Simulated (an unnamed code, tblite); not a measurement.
Removing and adding an electron: HAT-CN, `N#Cc1nc2c3nc(C#N)c(C#N)nc3c3nc(C#N)c(C#N)nc3c2nc1C#N`. Charge 0, multiplicity 1. Geometry: r2SCAN-D4/def2-SVP. The unnamed code, gas phase; energy differences of separate SCF runs; the oxidised species was run as a doublet alone; the reduced species was run as a doublet alone.

The xTB rows come from tblite. Single mean-field runs in def2-TZVP are fitted with def2-universal-jkfit. HOMO above LUMO, or a gap near zero within one spin, warns that the state may not be the lowest or that an electron is smeared out.

Task: Estimate orbital energies and vertical ionisation energies and electron affinities at: GFN1-xTB; GFN2-xTB; PBE-D4/def2-TZVP; BLYP-D4/def2-TZVP; PBE0-D4/def2-TZVP.

Result: 
```tsv
level	−HOMO (eV)	vertical IE (eV)	−LUMO (eV)	vertical EA (eV)	HOMO–LUMO gap (eV)	IE − EA (eV)	remarks
GFN1-xTB	12.60	14.39	10.54	8.81	2.06	5.57	–
GFN2-xTB	11.77	13.61	10.56	8.77	1.21	4.84	–
PBE-D4/def2-TZVP	7.98	–	5.44	3.78	2.55	–	gap within one spin near zero (-1 doublet)
BLYP-D4/def2-TZVP	7.86	–	5.25	3.63	2.61	–	gap within one spin near zero (-1 doublet)
PBE0-D4/def2-TZVP	9.26	10.43	4.79	3.68	4.46	6.74	–
```

Run but left out: PBE-D4/def2-TZVP, BLYP-D4/def2-TZVP (charge +1 doublet: an occupied level 0.04 eV above an empty one).   Raw xTB energy differences between charge states are shifted by several eV; the methods need an empirical correction for them. Sets without diffuse functions give affinities that are too small.

Cost: timed runs behind this (inputs of 30 atoms), on AMD EPYC 7R13. For example: PBE0-D4/def2-TZVP single point in the unnamed code (3 runs), 4.9 to 52 s each on one NVIDIA H100 GPU, with 4 threads. Each time covers all that its run computed. The hosts and some GPUs were shared, and the unnamed code was a development build.
